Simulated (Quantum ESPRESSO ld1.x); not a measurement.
Results of a calculation; reference values are marked as such.
Question: These are the eigenvalues of the occupied orbitals of an atom or ion with whole-number occupations (eV). Code: ld1.x of Quantum ESPRESSO 7.5. Model: non-relativistic Kohn-Sham, LDA (Slater exchange, VWN5 correlation), spin-unpolarised, spherical densities, point nucleus.

orbital  eigenvalue
1s       -93054.872
2s       -18909.010
2p       -18405.198
3s        -7115.542
3p        -6885.388
3d        -6470.203

Which element is it, and in what charge state? The configuration may be excited.

Answer: Z = 87, francium, charge +60: Fr60+ in [Ar] 3d9. The list shows which subshells hold electrons but not how many an open one holds; the 1s level, -3419.7 hartree, gives Z - s = 82.7 by -(Z - s)^2/2, which with screening narrows Z to a few neighbours, and the depths of the outer levels then fix element, charge and occupations together.

Cost: the calculation behind this needed 0.71 s of wall time on one thread (processor not recorded).
